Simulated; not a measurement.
Polarisability of the thallium ion Tl6+, [Xe] 4f14 5d7, at imaginary frequency. All-electron calculation, non-relativistic Kohn-Sham, LB94 model potential, spin-unpolarised, spherical densities, point nucleus; relativity is left out, which matters for an element this heavy. Program: a radial shooting solver on a logarithmic mesh with Libxc functionals. Response by self-consistent Sternheimer equations with the Hartree and adiabatic LDA kernel.

w (hartree),alpha1(iw) (bohr^3)
0.00266,2.391
0.0143,2.391
0.0360,2.390
0.0697,2.388
0.118,2.383
0.186,2.372
0.280,2.349
0.413,2.302
0.605,2.211
0.892,2.040
1.35,1.743
2.12,1.291
3.59,0.7546
6.94,0.3177
17.5,0.08583

Static values: alpha1 = 2.391 bohr^3 (0.3543 angstrom^3; uncoupled 3.629). C6 = 10.20, triple-dipole C9 = 17.46 atomic units. One-pole (London) frequency 4 C6 / (3 alpha1^2) = 2.379 hartree, against 3.809 for minus the highest occupied eigenvalue.

Cost: the run behind this needed 0.87 s on one thread (processor not recorded).
